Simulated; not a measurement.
Input (r2SCANh/def2-TZVPD):

Input:
```yaml
crystal:
  periodic: [false, false, false]
  atoms:
    - {symbol: C, position_ang: [-1.77098308, 0.09004013, -0.78796614]}
    - {symbol: C, position_ang: [-2.55384296, 1.16295614, -0.12192845]}
    - {symbol: C, position_ang: [-0.64747542, -0.59184269, -0.09342834]}
    - {symbol: C, position_ang: [0.63303875, 0.28189759, 0.01194858]}
    - {symbol: C, position_ang: [1.73174015, -0.41112706, 0.75229994]}
    - {symbol: C, position_ang: [2.90857842, -0.74599962, 0.23848246]}
    - {symbol: H, position_ang: [-1.87238224, -0.03788482, -1.85926018]}
    - {symbol: H, position_ang: [-2.75297261, 0.91923662, 0.92665860]}
    - {symbol: H, position_ang: [-2.02058549, 2.12672153, -0.11774376]}
    - {symbol: H, position_ang: [-3.50941683, 1.33881895, -0.61941965]}
    - {symbol: H, position_ang: [-0.94992121, -0.86679922, 0.92471422]}
    - {symbol: H, position_ang: [-0.38337642, -1.51903009, -0.60757615]}
    - {symbol: H, position_ang: [0.96980176, 0.55371445, -0.99130844]}
    - {symbol: H, position_ang: [0.37295972, 1.21255318, 0.52666900]}
    - {symbol: H, position_ang: [1.51579726, -0.66969310, 1.78665322]}
    - {symbol: H, position_ang: [3.16400013, -0.51199835, -0.78922441]}
    - {symbol: H, position_ang: [3.65976065, -1.26118596, 0.82338925]}
basis:
  gaussian:
    orbitals: def2-TZVPD
hamiltonian:
  xc: {name: r2SCANh}
magnetization: {spin_polarized: true, initial_magnetization: 1}
output: {forces: true}
```

Output:

```
Functional definition: r2SCANh
integrals: 0.29 GiB planned
1605 factors; their error is unknown
0.49 GiB of the device are held for the grids
2.00 GiB of device memory are held for the factors and their scratch space
mean field: 2.90 GiB planned
mean field evaluation 1: about -6383.2129 eV, gradient 5.4e1 eV
mean field evaluation 2: about -6376.7233 eV, gradient 6.4e1 eV
mean field evaluation 4: about -6397.4685 eV, gradient 5.9e0 eV
mean field evaluation 8: about -6397.6489 eV, gradient 1.2e-1 eV
mean field evaluation 16: about -6397.5856 eV, gradient 7.5e-3 eV
mean field -6397.58555662 eV, -235.1069327664 hartree, gradient 3.4e-5 eV, S^2 0.757629; 0 other end points of the search recorded, 0 dependent functions left out
the calculation of the forces begins
reference -6397.58557499 eV, -235.1069334415 hartree; 24, 23 occupied and 297, 298 virtual orbitals, 1605 factors
Total energy: -6397.58557499 eV, -235.1069334415 hartree
Atom 0 at    -1.770983     0.090040    -0.787966 Å, force     0.010208     0.035396     0.060835 eV/Å
Atom 1 at    -2.553843     1.162956    -0.121928 Å, force     0.046934    -0.014172    -0.004237 eV/Å
Atom 2 at    -0.647475    -0.591843    -0.093428 Å, force     0.065228     0.080897     0.015943 eV/Å
Atom 3 at     0.633039     0.281898     0.011949 Å, force    -0.017582    -0.105821     0.015118 eV/Å
Atom 4 at     1.731740    -0.411127     0.752300 Å, force    -0.062679     0.033633    -0.084055 eV/Å
Atom 5 at     2.908578    -0.746000     0.238482 Å, force    -0.024555     0.010325     0.001758 eV/Å
Atom 6 at    -1.872382    -0.037885    -1.859260 Å, force     0.002726     0.002521    -0.007503 eV/Å
Atom 7 at    -2.752973     0.919237     0.926659 Å, force     0.006564     0.000766    -0.036554 eV/Å
Atom 8 at    -2.020585     2.126722    -0.117744 Å, force    -0.021146    -0.045089    -0.006792 eV/Å
Atom 9 at    -3.509417     1.338819    -0.619420 Å, force     0.033482    -0.009186     0.018439 eV/Å
Atom 10 at    -0.949921    -0.866799     0.924714 Å, force     0.001792     0.003597    -0.007282 eV/Å
Atom 11 at    -0.383376    -1.519030    -0.607576 Å, force     0.001681     0.006816     0.005486 eV/Å
Atom 12 at     0.969802     0.553714    -0.991308 Å, force     0.009028    -0.007615    -0.001476 eV/Å
Atom 13 at     0.372960     1.212553     0.526669 Å, force    -0.010400    -0.002991     0.010375 eV/Å
Atom 14 at     1.515797    -0.669693     1.786653 Å, force    -0.004353    -0.002888     0.008446 eV/Å
Atom 15 at     3.164000    -0.511998    -0.789224 Å, force    -0.017916     0.008909     0.002240 eV/Å
Atom 16 at     3.659761    -1.261186     0.823389 Å, force    -0.019011     0.004904     0.009258 eV/Å
Dipole moment:    -0.064587     0.066428     0.005652 e Å
```

It need not be the lowest isomer of its formula.
